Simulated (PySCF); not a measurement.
C$_{5}$H$_{13}$N$_{2}$, doublet, geometry from GFN2-xTB; PW6B95/STO-3G (PySCF).

Here is a job for PySCF.
```python
from pyscf import gto, scf, dft

mol = gto.M(
    atom='''
C     2.92398644   -0.43238739   -0.89064364
N     2.27463194    0.23795920    0.16509093
C     0.98067623    0.69919784   -0.08152281
C    -0.09038718   -0.39270895    0.28600927
N    -1.41256827    0.11631037    0.05886480
C    -2.00284117    0.74995391    1.21343791
C    -2.31519468   -0.77866005   -0.62545253
H     2.50551232   -0.22502090   -1.88812367
H     3.98425468   -0.16586221   -0.87097200
H     2.87874557   -1.51804546   -0.71881391
H     0.79087956    1.56119846    0.56516970
H     0.79490376    0.97520959   -1.13400529
H     0.09465706   -1.25807695   -0.35262892
H     0.08019679   -0.68416167    1.32927538
H    -2.90797180    1.27563460    0.91103219
H    -1.30159007    1.47416138    1.62305723
H    -2.26283227    0.02907097    2.00379258
H    -2.59291744   -1.65350491   -0.01760097
H    -1.85118813   -1.12718194   -1.54667086
H    -3.22453357   -0.23568032   -0.88217077
''',
    basis='sto-3g',
    spin=1,
    verbose=4,
)

mf = dft.UKS(mol)
mf.xc = 'pw6b95'
mf.kernel()
```

What the program printed (banner, timings and long lists left out):

```
PySCF version 2.14.0

[INPUT] verbose = 4
[INPUT] num. atoms = 20
[INPUT] num. electrons = 57
[INPUT] charge = 0
[INPUT] spin (= nelec alpha-beta = 2S) = 1
[INPUT] symmetry False subgroup None
[INPUT] Mole.unit = angstrom
[INPUT] Symbol           X                Y                Z      unit          X                Y                Z       unit  Magmom
[...]
nuclear repulsion = 320.320476027799
number of shells = 34
number of NR pGTOs = 144
number of NR cGTOs = 48
basis = sto-3g
ecp = {}

******** <class 'pyscf.dft.uks.UKS'> ********
method = UKS
initial guess = minao
damping factor = 0
level_shift factor = 0
DIIS = <class 'pyscf.scf.diis.CDIIS'>
diis_start_cycle = 1
diis_space = 8
diis_damp = 0
SCF conv_tol = 1e-09
SCF conv_tol_grad = None
SCF max_cycles = 50
direct_scf = True
direct_scf_tol = 1e-13
number electrons alpha = 29  beta = 28
XC library pyscf.dft.libxc version 7.1.2
    S. Lehtola, C. Steigemann, M. J. T. Oliveira, and M. A. L. Marques,  SoftwareX 7, 1–5 (2018)
XC functionals = pw6b95
    Y. Zhao and D. G. Truhlar,  J. Phys. Chem. A 109, 5656 (2005)
radial grids:
    Treutler-Ahlrichs [JCP 102, 346 (1995); DOI:10.1063/1.469408] (M4) radial grids

becke partition: Becke, JCP 88, 2547 (1988); DOI:10.1063/1.454033
pruning grids: <function nwchem_prune>
grids dens level: 3
symmetrized grids: False
atomic radii adjust function: <function treutler_atomic_radii_adjust>
small_rho_cutoff = 0
Set gradient conv threshold to 3.16228e-05
tot grids = 225904
init E= -305.121381514294

cycle= 1 E= -304.30690282331  delta_E= 0.814  |g|= 0.241  |ddm|= 3.84
cycle= 2 E= -304.334610862762  delta_E= -0.0277  |g|= 0.201  |ddm|= 0.696
cycle= 3 E= -304.361136745722  delta_E= -0.0265  |g|= 0.0183  |ddm|= 0.304
cycle= 4 E= -304.361601435545  delta_E= -0.000465  |g|= 0.0113  |ddm|= 0.063
cycle= 5 E= -304.36170548404  delta_E= -0.000104  |g|= 0.0017  |ddm|= 0.0224
cycle= 6 E= -304.361710678896  delta_E= -5.19e-06  |g|= 0.000948  |ddm|= 0.00702
cycle= 7 E= -304.361711719734  delta_E= -1.04e-06  |g|= 0.000271  |ddm|= 0.00244
cycle= 8 E= -304.361712028367  delta_E= -3.09e-07  |g|= 0.000111  |ddm|= 0.00173
cycle= 9 E= -304.361712120833  delta_E= -9.25e-08  |g|= 5.32e-05  |ddm|= 0.00113
cycle= 10 E= -304.361712136752  delta_E= -1.59e-08  |g|= 2.52e-05  |ddm|= 0.000481
cycle= 11 E= -304.361712139536  delta_E= -2.78e-09  |g|= 6.13e-06  |ddm|= 0.000237
cycle= 12 E= -304.361712139668  delta_E= -1.32e-10  |g|= 2.68e-06  |ddm|= 5.05e-05
Extra cycle  E= -304.361712139674  delta_E= -5.46e-12  |g|= 1.95e-06  |ddm|= 8e-06
converged SCF energy = -304.361712139674  <S^2> = 0.75288666  2S+1 = 2.0028846
```
